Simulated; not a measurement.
Input (RI-MP2/def2-TZVPP): A basis named .json is the Basis Set Exchange file of that set.

Input:
```yaml
crystal:
  periodic: [false, false, false]
  atoms:
    - {symbol: C, position_ang: [-0.59117901, 0.04682750, 0.01488081]}
    - {symbol: F, position_ang: [0.63603258, -0.05038036, -0.01600984]}
    - {symbol: H, position_ang: [-1.16567067, -0.88634511, 0.02648339]}
    - {symbol: H, position_ang: [-1.01154853, 1.05880341, 0.02832029]}
basis:
  gaussian:
    orbitals: def2-TZVPP
    fitting: {mean_field: def2-universal-jkfit, correlation: def2-TZVPP-RIFIT.json}
total_charge: 1
magnetization: {spin_polarized: false}
correlation: {method: mp2, electrons: outside_noble_gas}
```

Output:

```
WARN dft: RAYON_NUM_THREADS=1 ignored (pool sized by the plan → 1); use --threads N
Functional definition: HF
integrals: 0.02 GiB planned
188 factors; integrals over basis functions are off by at most 1.6e0 eV
212 factors; integrals over basis functions are off by at most 6.7e-1 eV
mean field: 0.10 GiB planned
mean field evaluation 1: about -3755.6509 eV, gradient 5.2e1 eV
mean field evaluation 2: about -3757.6388 eV, gradient 3.8e1 eV
mean field evaluation 4: about -3759.4668 eV, gradient 4.3e-1 eV
mean field evaluation 8: about -3759.4676 eV, gradient 1.2e-6 eV
mean field -3759.46760145 eV, -138.1578860945 hartree, gradient 1.2e-6 eV, S^2 0.000000; 0 other end points of the search recorded, 0 dependent functions left out
2 core orbitals not correlated
reference -3759.46760145 eV, -138.1578860945 hartree; 6, 6 occupied and 82, 82 virtual orbitals, 212 factors
second order -10.41116435 eV of doubles, -0.00000000 eV of singles
Total energy: -3769.87876580 eV, -138.5404893275 hartree
```
